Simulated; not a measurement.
Basis sets compared for FeCpI(PF3)2 (C₅H₅F₆FeIP₂). Total charge 0; singlet. Geometry PBE0-D4/def2-SVP. The program on 6 threads of Intel Xeon on a shared host; times are rough, and most runs start from earlier orbitals.

```xyz
20

Fe   -0.0460   -0.2478    0.1835
C    -0.8358    1.4071    1.1606
C    -0.3729    1.7546   -0.1524
C     1.0110    1.4689   -0.2206
C     1.4199    0.9432    1.0506
C     0.2780    0.9199    1.8894
H    -1.8541    1.5023    1.5339
H    -0.9761    2.1662   -0.9606
H     1.6489    1.6238   -1.0900
H     2.4236    0.6233    1.3259
H     0.2470    0.5270    2.9036
I    -0.4186   -2.3060    1.7244
P     1.2635   -1.4176   -0.9182
F     2.6298   -1.8675   -0.2556
F     1.9079   -0.7708   -2.2246
F     0.8465   -2.7965   -1.5609
P    -1.7885   -0.7766   -0.8080
F    -2.0034   -2.1956   -1.4628
F    -2.2101    0.0965   -2.0732
F    -3.1707   -0.6543   -0.0449
```

In the def2 sets I takes a core potential; there is no spin–orbit coupling. The restricted singlet is unstable towards broken spin symmetry in Hartree–Fock (as tested in another run); at PBE-D4/def2-SVP, PBE-D4/def2-TZVP, PBE0-D4/def2-SVP, PBE0-D4/def2-TZVP this wasn't settled.

Binding counts from free atoms (Fe quintet, C triplet, H doublet, I doublet, P quartet, F doublet) in the same basis, without a counterpoise term.

```
           level  functions  energy (Eh)  HOMO (eV)  LUMO (eV)  binding per atom (eV)  wall time
 PBE-D4/def2-SVP        272   -3034.7290      -5.07      -3.04                   4.60      4.8 s
PBE0-D4/def2-SVP        272   -3034.7753      -6.44      -1.85                   4.34      9.5 s
```

Task: Estimate the rows for PBE-D4/def2-TZVP, PBE0-D4/def2-TZVP.

Result: 
```
            level  functions  energy (Eh)  HOMO (eV)  LUMO (eV)  binding per atom (eV)  wall time
 PBE-D4/def2-TZVP        540   -3036.1585      -5.22      -3.17                   4.59       13 s
PBE0-D4/def2-TZVP        540   -3036.1948      -6.49      -1.93                   4.36       35 s
```
